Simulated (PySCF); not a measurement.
# Finite-field polarisability of P⁺ (phosphorus, charge +1)

[Ne] 3s2 3p2, high-spin 3P determinant. Computed with PySCF 2.14 in aug-cc-pwCVTZ (8s7p5d3f, 75 functions), with no relativity, point nucleus. Frozen: [Ne]. Energy changes in a uniform field (μhartree):

```tsv
axis	F (au)	HF	MP2	CCSD	CCSD(T)
x	0.0038	-102.022	-98.216	-97.828	-97.784
x	0.0076	-408.135	-392.929	-391.369	-391.192
y	0.0037	-100.775	-98.072	-96.982	-96.910
y	0.0074	-403.242	-392.440	-388.078	-387.791
```

By symmetry the remaining axis equals y.

**Question.** Derive α along x at CCSD(T) from the two fields.

**Answer.** With ΔE = −αF²/2 − γF⁴/24, α = −(16 ΔE(F) − ΔE(2F))/(6F²) = 13.54 bohr³.

**Question.** And the mean polarisability at each level?

**Answer.** The components xx, yy, zz at CCSD(T) are 13.54, 14.16, 14.16, the third axis being equal by symmetry to one of the two computed. Means: HF 14.52, MP2 14.08, CCSD 13.96, CCSD(T) 13.95 bohr³.
